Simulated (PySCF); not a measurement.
Predicted microwave data (PBE0/pcSseg-1 in PySCF (dipole) on a GFN2-xTB geometry, gas phase) for one isomer of C3H7FO3Si2:

- Rotational constants: A = 1760, B = 1053, C = 952.1 MHz
- Dipole components: |μa| = 0.44 D, |μb| = 0.16 D, |μc| = 0.08 D
- Inertial defect: -236.31 u·Å²
- κ: -0.75

**Question.** Which structure is it? (One computed conformer of each.)
A. `[O:1]=[C:2]([OH:3])[C@@H:4]1[SiH2:5][O:6][SiH2:7][C@H:8]1[F:9]` with O1–C2–O3–H 0°, O1–C2–C4–Si5 87°, C2–C4–Si5–O6 -82°, C4–Si5–O6–Si7 -15°, Si5–O6–Si7–C8 -4°, O6–Si7–C8–F9 -89°
B. `[O:1]=[C:2]([OH:3])[C@@H:4]1[Si@@H:5]([OH:6])[CH2:7][Si@@H:8]1[F:9]` with O1–C2–O3–H -3°, O1–C2–C4–Si5 -140°, C4–Si5–O6–H -68°, C2–C4–Si5–O6 150°, C4–Si5–C7–Si8 -8°, Si5–C7–Si8–F9 123°, C2–C4–Si8–C7 104°
C. `[O:1]=[C:2]([OH:3])[C@:4]1([F:5])[CH2:6][SiH2:7][O:8][SiH2:9]1` with O1–C2–O3–H -2°, O1–C2–C4–F5 159°, C2–C4–C6–Si7 -78°, C4–C6–Si7–O8 -29°, C6–Si7–O8–Si9 10°, Si7–O8–Si9–C4 8°
D. `[O:1]=[C:2]([OH:3])[C@@H:4]1[CH2:5][Si@H:6]([F:7])[O:8][SiH2:9]1` with O1–C2–O3–H 1°, O1–C2–C4–C5 -152°, C2–C4–C5–Si6 -150°, C4–C5–Si6–F7 133°, C5–Si6–O8–Si9 -4°, Si6–O8–Si9–C4 -11°
E. `[O:1]=[C:2]([OH:3])[C@@H:4]1[Si@H:5]([F:6])[CH2:7][Si@@H:8]1[OH:9]` with O1–C2–O3–H -1°, O1–C2–C4–Si5 73°, C7–Si8–O9–H -88°, C2–C4–Si5–F6 -12°, C4–Si5–C7–Si8 9°, Si5–C7–Si8–O9 103°, C2–C4–Si8–C7 124°

**Answer.** C. It is O=C(O)[C@]1(F)C[SiH2]O[SiH2]1, an asymmetric top, point group C1. The candidates at the same level (rigid rotor, commonest isotopes):

```
                           SMILES  A (MHz)  B (MHz)  C (MHz)  μa (D)  μb (D)  μc (D)  Δ (u·Å²)  point group           rotor
O=C(O)[C@@H]1[Si@@H](O)C[Si@@H]1F     1497     1084    774.5    2.73    0.38    0.47   -151.22           C1  asymmetric top
O=C(O)[C@@H]1[SiH2]O[SiH2][C@H]1F     1632     1024    978.3    1.99    0.02    0.50   -286.56           C1  asymmetric top
    O=C(O)[C@]1(F)C[SiH2]O[SiH2]1     1760     1053    952.1    0.44    0.16    0.08   -236.31           C1  asymmetric top
  O=C(O)[C@@H]1C[Si@H](F)O[SiH2]1     2271    761.5    654.5    0.40    0.89    0.57   -114.04           C1  asymmetric top
 O=C(O)[C@@H]1[Si@H](F)C[Si@@H]1O     1382     1192    831.2    0.10    1.00    2.77   -181.76           C1  asymmetric top
```

`O=C(O)[C@@H]1[Si@@H](O)C[Si@@H]1F` has C 19 % too low; `O=C(O)[C@@H]1C[Si@H](F)O[SiH2]1` has C 31 % too low; `O=C(O)[C@@H]1[Si@H](F)C[Si@@H]1O` has A 21 % too low; `O=C(O)[C@@H]1[SiH2]O[SiH2][C@H]1F` has A 7 % too low. No structure here is proved a minimum.

Time and hardware: 5 timed runs behind this (PBE0/pcSseg-1 NMR shielding; inputs of 16 atoms) took 40 to 52 s of wall time each (median 42 s), on one thread of Arm Neoverse V1. The hosts were shared with other jobs.
